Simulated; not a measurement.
Species: neutral sulfur. Configuration: [Ne] 3s2 3p4. Method: non-relativistic Kohn-Sham, TASK exchange with Perdew-Wang LDA correlation, spin-polarised, spherical densities, point nucleus; open shells are filled with parallel spins first; meta-GGA in the generalised Kohn-Sham scheme; computed with a radial shooting solver on a logarithmic mesh with Libxc functionals.

Normalised radial functions P(r) = r R(r), r in bohr:

```
   r/bohr * 2s down, o 3s up, + 3p up (the largest magnitude, 1.51, reaches the edge; | marks zero, & curves that meet)
 0.005164                             +o *
 0.005822                             +o *
 0.006565                             +o  *
 0.007461                             +o  *
 0.008412                             +o   *
 0.009485                             + o  *
  0.01078                             + o   *
  0.01215                             + o   *
  0.01381                             + o    *
  0.01558                             + o    *
  0.01756                             + o     *
  0.01996                             +  o     *
   0.0225                             +  o      *
  0.02537                             +  o      *
  0.02884                             +  o       *
  0.03252                             |+  o       *
  0.03696                             |+  o       *
  0.04167                             |+  o       *
  0.04698                             |+  o        *
  0.05339                             |+  o        *
   0.0602                             |+  o       *
  0.06842                             | +o        *
  0.07715                             | +o       *
  0.08698                             | +o     *
  0.09886                             | o+   *
   0.1115                             |o + *
   0.1257                             o * +
   0.1428                           *o|   +
    0.161                       *   o |    +
    0.183                   *      o  |    +
   0.2064               *        o    |     +
   0.2327           *           o     |     +
   0.2645       *               o     |     +
   0.2982     *                o      |     +
   0.3362   *                  o      |    +
   0.3821  *                   o      |    +
   0.4308  *                    o     |   +
   0.4897    *                    o   | +
   0.5521      *                    o |+
   0.6225         *                  +|o
   0.7075             *            +  |   o
   0.7977                 *      +    |     o
   0.9066                    *+       |        o
    1.022                   +   *     |           o
    1.153                  +      *   |             o
     1.31                +          * |              o
    1.477                +           *|              o
    1.665                +           *|             o
    1.893                +            *            o
    2.134                 +           *          o
    2.425                   +         *        o
    2.735                    +        *      o
    3.083                      +      *    o
    3.504                        +    *  o
    3.951                         +   * o
    4.455                          +  *o
    5.063                           + *o
    5.709                            +&
    6.488                            +&
    7.315                             &
```

2s down: eigenvalue -216.38 eV, 1 radial node at r = 0.133 bohr, <r> = 0.480 bohr, 90 % of the charge inside 0.751 bohr. 3s up: eigenvalue -19.471 eV, 2 radial nodes at r = 0.130, 0.604 bohr, <r> = 1.72 bohr, 90 % of the charge inside 2.61 bohr. 3p up: eigenvalue -8.513 eV, 1 radial node at r = 0.581 bohr, <r> = 2.01 bohr, 90 % of the charge inside 3.14 bohr.

The run behind this took 0.15 s on one thread (processor not recorded).
